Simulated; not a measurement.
Hg4+, 76 electrons, occupied as [Xe] 4f14 5d6 6p2 (not the ground configuration).

All-electron calculation, Dirac Kohn-Sham, Wu-Cohen GGA, spin-unpolarised, spherical densities, finite nucleus; open shells are shared between the two j in proportion to 2j + 1; Fermi nuclear charge, rms radius 5.4648 fm. Program: a radial shooting solver on a logarithmic mesh with Libxc functionals.

Energy parts (hartree):
| part | energy |
|---|---|
| total | -19649.9882 |
| kinetic | 22653.2162 |
| electron-nucleus | -49388.5241 |
| Hartree | 7455.2537 |
| exchange-correlation | -369.9339 |

Orbitals (lengths in bohr, moments of r in powers of bohr; r(max) is where P^2 peaks; r(90%) holds 90 % of the orbital's charge):
| orbital | occ. | eigenvalue (hartree) | r(max) | <r> | r(90%) | small-component weight |
|---|---|---|---|---|---|---|
| 1s1/2 | 2 | -3052.156 | 0.01023 | 0.01660 | 0.0304 | 9.25e-02 |
| 2s1/2 | 2 | -542.4871 | 0.05938 | 0.06927 | 0.109 | 2.12e-02 |
| 2p1/2 | 2 | -520.8185 | 0.04361 | 0.05692 | 0.0950 | 2.14e-02 |
| 2p3/2 | 4 | -449.2418 | 0.05110 | 0.06560 | 0.107 | 1.89e-02 |
| 3s1/2 | 2 | -130.5120 | 0.1671 | 0.1801 | 0.265 | 7.11e-03 |
| 3p1/2 | 2 | -120.7011 | 0.1558 | 0.1704 | 0.257 | 7.06e-03 |
| 3p3/2 | 4 | -104.8468 | 0.1710 | 0.1863 | 0.279 | 6.36e-03 |
| 3d3/2 | 4 | -88.51452 | 0.1330 | 0.1621 | 0.252 | 6.24e-03 |
| 3d5/2 | 6 | -85.11668 | 0.1372 | 0.1670 | 0.258 | 6.05e-03 |
| 4s1/2 | 2 | -30.51475 | 0.3762 | 0.3992 | 0.573 | 2.42e-03 |
| 4p1/2 | 2 | -26.29932 | 0.3741 | 0.4011 | 0.583 | 2.33e-03 |
| 4p3/2 | 4 | -22.46810 | 0.4052 | 0.4353 | 0.631 | 2.06e-03 |
| 4d3/2 | 4 | -15.55657 | 0.3975 | 0.4423 | 0.660 | 1.86e-03 |
| 4d5/2 | 6 | -14.84204 | 0.4071 | 0.4535 | 0.676 | 1.79e-03 |
| 5s1/2 | 2 | -6.61588 | 0.8256 | 0.8924 | 1.27 | 6.39e-04 |
| 4f5/2 | 6 | -5.94385 | 0.3640 | 0.4778 | 0.764 | 1.42e-03 |
| 4f7/2 | 8 | -5.78920 | 0.3685 | 0.4844 | 0.774 | 1.39e-03 |
| 5p1/2 | 2 | -5.19961 | 0.8677 | 0.9535 | 1.37 | 5.59e-04 |
| 5p3/2 | 4 | -4.49187 | 0.9430 | 1.039 | 1.49 | 4.81e-04 |
| 5d3/2 | 2.4 | -2.49434 | 1.094 | 1.269 | 1.88 | 3.22e-04 |
| 5d5/2 | 3.6 | -2.40429 | 1.123 | 1.303 | 1.93 | 3.07e-04 |
| 6p1/2 | 0.666667 | -1.50168 | 2.092 | 2.272 | 3.22 | 1.18e-04 |
| 6p3/2 | 1.33333 | -1.37827 | 2.263 | 2.442 | 3.45 | 1.05e-04 |

The highest occupied level is 6p3/2 at -37.505 eV. Summed over all electrons, <r^2> = 41.24 bohr^2, which gives a Langevin (diamagnetic) susceptibility term of -32.7 x 10^-6 cm^3/mol.

Cost: the run behind this needed 0.23 s of wall time on one thread (processor not recorded).
